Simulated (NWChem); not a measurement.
Species: C₂H₅FOSi; SMILES F[C@@H]1CO[SiH2]1

```xyz
10

F      0.2794     1.9111     0.2905
C      0.0073     0.8106    -0.4841
C     -1.2760     0.0627    -0.0650
O     -0.7759    -1.2409     0.2649
Si     0.8466    -0.8361    -0.0006
H      0.0145     1.1147    -1.5436
H     -2.0352    -0.0115    -0.8623
H     -1.7294     0.5578     0.8117
H      1.7001    -0.8084     1.2212
H      1.5027    -1.6591    -1.0581
```
Atoms are numbered in this order, from 1.

Program: NWChem. Coordinates come from a PBE0/def2-SVP optimisation. Total energies of different functionals are on different scales.

```csv
level,energy (Ha),highest occupied level (eV),orbital gap (eV),dipole (D)
PBE/def2-TZVP,-543.4566,?,?,1.17
B3LYP/def2-TZVP,-543.9103,-7.87,7.12,1.29
PBE0/def2-TZVP,-543.4942,-8.07,7.55,1.27
BLYP/def2-TZVP,-543.8232,-6.51,5.23,1.21
TPSSh/def2-TZVP,-543.9109,-7.31,6.47,1.23
CAM-B3LYP/def2-TZVP,-543.8044,-9.51,9.97,1.33
```

Problem. What belongs in the gaps?

Solution. 
- PBE/def2-TZVP, highest occupied level (eV): -6.59
- PBE/def2-TZVP, orbital gap (eV): 5.19
